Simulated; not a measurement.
Values are calculated unless marked as measured or tabulated.
Task: The mean radii <r> (bohr) of the occupied orbitals of an atom or ion are listed with their occupations. Code: a radial shooting solver on a logarithmic mesh with Libxc functionals. Model: scalar-relativistic Kohn-Sham, PBEsol, spin-polarised, spherical densities, finite nucleus; Fermi nuclear charge, rms radius of each element as measured or else 0.836 A^(1/3) + 0.57 fm.

| orbital | occ. | <r> |
|---|---|---|
| 1s up | 1 | 0.01200 |
| 1s down | 1 | 0.01200 |
| 2s up | 1 | 0.05020 |
| 2s down | 1 | 0.05019 |
| 2p up | 3 | 0.04793 |
| 2p down | 3 | 0.04792 |
| 3s up | 1 | 0.1272 |
| 3s down | 1 | 0.1273 |
| 3p up | 3 | 0.1321 |
| 3p down | 3 | 0.1321 |
| 3d up | 5 | 0.1197 |
| 3d down | 4 | 0.1198 |

Name the element and its charge. Open shells, if any, are filled with parallel spins first.

Result: Z = 100, fermium, charge +73: Fm73+ in [Ar] 3d9. The 1s radius gives Z: for a bare nucleus <r> = (2 gamma + 1)/(2Z) with gamma = sqrt(1 - (Z/c)^2), 0.01184 bohr for Z = 100, and screening makes it slightly larger (0.01200 here). The occupations add up to 27, and the charge is Z minus that.

The run behind this took 0.19 s on one thread (processor not recorded).
